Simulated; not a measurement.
Values are calculated unless marked as measured or tabulated.
The krypton ion Kr28+, configuration [He] 2s2 2p4.

Level of theory: Dirac Kohn-Sham, PBE, spin-unpolarised, spherical densities, finite nucleus; open shells fill j = l - 1/2 first; Fermi nuclear charge, rms radius 4.1884 fm (a radial shooting solver on a logarithmic mesh with Libxc functionals).

Energy parts (hartree):
part                       energy
total                 -2105.73402
kinetic                2176.97219
electron-nucleus      -4475.69295
Hartree                 241.54090
exchange-correlation    -48.55417

Orbitals (lengths in bohr, moments of r in powers of bohr; r(90%) holds 90 % of the orbital's charge):
| orbital | occ. | eigenvalue (hartree) | r(90%) |
|---|---|---|---|
| 1s1/2 | 2 | -582.1468 | 0.0740 |
| 2s1/2 | 2 | -123.1156 | 0.271 |
| 2p1/2 | 2 | -118.0084 | 0.243 |
| 2p3/2 | 2 | -115.8214 | 0.248 |
| 3s1/2 | 0 | -50.47754 | 0.608 |
| 3p1/2 | 0 | -48.80493 | 0.590 |
| 3p3/2 | 0 | -48.23165 | 0.597 |

The highest occupied level is 2p3/2 at -3151.7 eV. The electron density at the nucleus is 4.909e+04 e/bohr^3. Summed over all electrons, <r^2> = 0.1893 bohr^2, which gives a Langevin (diamagnetic) susceptibility term of -0.15 x 10^-6 cm^3/mol.

Run time: the run behind this took 0.03 s (wall time) on one thread (processor not recorded).
